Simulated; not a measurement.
Effect of the nuclear size on neutral oganesson, [Rn] 5f14 6d10 7s2 7p6. All-electron calculation, Dirac Kohn-Sham, BLYP, spin-unpolarised, spherical densities, finite nucleus; Fermi nuclear charge, rms radius 6.14 fm. Program: a radial shooting solver on a logarithmic mesh with Libxc functionals. The rms radius is varied about that value; shifts are against it.

rms radius (fm)  total energy shift (eV)  density at nucleus (e/bohr^3)  1s1/2 shift (meV)  2s1/2 shift (meV)  6s1/2 shift (meV)  6p1/2 shift (meV)  7s1/2 shift (meV)  7p1/2 shift (meV)  7p3/2 shift (meV)
5.4358                             -1080                      6.952e+07            -371000             -85500               -497              -96.7              -87.0              -11.8               3.30
5.7057                              -664                      6.599e+07            -228000             -52400               -305              -59.3              -53.3              -7.22               2.03
6.1352                                 0                      6.104e+07              0.000              0.000              0.000              0.000              0.000              0.000              0.000
6.7119                               887                      5.542e+07             304000              69900                406               79.6               70.9               9.68              -2.72
7.6567                              2330                      4.809e+07             799000             183000               1060                210                186               25.5              -7.16

Slopes of the eigenvalues against <r^2> in GHz/fm^2, as finite differences over the two radii next to the reference (eigenvalue slopes, not the field-shift constants of lines): 1s1/2 1.03e+07, 2s1/2 2370000, 6s1/2 13700, 6p1/2 2690, 7s1/2 2400, 7p1/2 327, 7p3/2 -91.9.

Cost: 5 timed runs behind this needed 0.23 s of wall time each, on one thread (processor not recorded).
